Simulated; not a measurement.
Reaction (formal exchange of groups at a Ga–B bond): `C[B](C)[GaH2]` + `C=C(C)O` → `C=C(O)[CH2][GaH2]` + `CBC`

Isolated molecules relaxed with PBE0-D4/def2-TZVP; ΔE leaves out vibrations. CCSD(T)/CBS adds triple-zeta CCSD(T) − MP2 to the extrapolated MP2 energy (def2 sets, frozen cores). Functionals use def2-TZVPP. B3LYP here is the variant with VWN-RPA as its local correlation; programs differ in this. For Ga outer-core shells are correlated without core-valence functions, which leaves a few kJ/mol of doubt a bond. Scalar relativity is left out up to krypton. One conformer a species, not always the lowest. Close contacts that the SMILES don't draw, and that count in the energies: Ga···O 2.39 Å in `C=C(O)[CH2][GaH2]`.

`C[B](C)[GaH2]`:

```xyz
12

C     0.364   -0.239    1.519
B    -0.019    0.002    0.020
C    -1.509    0.339   -0.326
Ga    1.428   -0.124   -1.488
H     1.211   -0.902    1.706
H     0.674    0.754    1.884
H    -0.481   -0.541    2.147
H    -1.678    0.941   -1.221
H    -1.969   -0.642   -0.532
H    -2.071    0.765    0.512
H     1.693   -1.441   -2.324
H     2.358    1.089   -1.896
```

`C=C(C)O`:

Z-matrix (Å, degrees):
```
C
C 1 1.487
H 1 1.093 2 110.2
H 1 1.093 2 110.1 3 118.1
H 1 1.088 2 111.0 3 -121.0
O 2 1.359 1 110.9 3 -59.0
C 2 1.331 1 125.2 3 121.0
H 6 0.962 2 109.0 1 -180.0
H 7 1.085 2 121.8 1 180.0
H 7 1.080 2 120.4 1 -0.1
```

`C=C(O)[CH2][GaH2]`:

```xyz
12

C     1.156    1.417    0.570
C     0.515    0.280    0.330
O    -0.348   -0.298    1.255
C     0.442   -0.543   -0.895
Ga   -1.497   -1.032   -0.705
H     1.818    1.832   -0.177
H     1.039    1.960    1.501
H    -0.443    0.255    2.038
H     0.762    0.004   -1.779
H     1.038   -1.454   -0.794
H    -2.568    0.101   -0.904
H    -1.913   -2.522   -0.441
```

`CBC`:

Cartesian coordinates in Å:
```
C 0.404 0.805 -1.048
B -0.160 -0.448 -0.315
C -0.312 -0.543 1.232
H -0.476 1.328 -1.456
H 1.021 0.565 -1.917
H 0.927 1.520 -0.407
H -0.496 -1.395 -0.980
H -1.199 -1.093 1.556
H -0.252 0.411 1.762
H 0.543 -1.150 1.574
```

Task: Is it downhill or uphill in electronic energy at CCSD(T)/CBS, and by how much? (Estimate.)

Result: The calculation gave: Downhill: ΔE = -4.6 kcal/mol.

Task: What do these levels give: BLYP-D4, r2SCAN-D4, BHLYP-D4, ωB97X-V, BLYP, r2SCAN, B3LYP, r2SCANh, BHLYP, CCSD/def2-SVP, HF/CBS(def2), MP2/CBS(def2)? (Estimate.)

Result: Computed: BLYP-D4 -2.5, r2SCAN-D4 -3.9, BHLYP-D4 -4.3, ωB97X-V -4.4, BLYP -1.5, r2SCAN -3.8, B3LYP -2.5, r2SCANh -4.0, BHLYP -3.8, CCSD/def2-SVP -5.6, HF/CBS(def2) -4.0, MP2/CBS(def2) -6.1 kcal/mol.

Task: What do rigid-rotor, harmonic-oscillator terms from PBE0-D4/def2-TZVP frequencies (298.15 K, 1 bar) make of the CCSD(T)/CBS value? (An estimate is asked.)

Result: Computed: ΔZPE = -1.2 kcal/mol, ΔH = -5.9 kcal/mol, ΔS = -8 J/(mol·K), ΔG = -5.3 kcal/mol.

Largest T1 diagnostic among the species: 0.013.

From PBE to PBE0 (25 % exact exchange), in def2-TZVPP and without D4, ΔE moves by −1.0 kcal/mol. At CCSD(T), def2-SVP lies −1.2 kcal/mol from the extrapolated value and def2-TZVPP −0.6 kcal/mol. In def2-TZVPP, CCSD(T) changes the Hartree–Fock value by −1.0 kcal/mol (the triples alone add −0.3 kcal/mol) and MP2 changes it by −2.6 kcal/mol.

Wall times of runs on species here (10 to 12 atoms): BLYP-D4/def2-TZVPP single point (4 runs), 1.2 to 2.1 s each; PBE0-D4/def2-TZVPP single point (4 runs), 1.4 to 3 s each; r2SCAN-D4/def2-TZVPP single point (4 runs), 2.7 to 4.1 s each; wB97X-V/def2-TZVPP single point (4 runs), 4.2 to 7.5 s each; PBE0-D4/def2-TZVP relaxation (4 runs), 13 to 43 s each; PBE0-D4/def2-TZVP vibrational analysis (4 runs), 61 s to 2.5 min each. They ran on 2 to 4 threads of various AMD EPYC, Arm Neoverse and Intel Xeon processors (where recorded). Some hosts were shared with other jobs. The program was a development build.
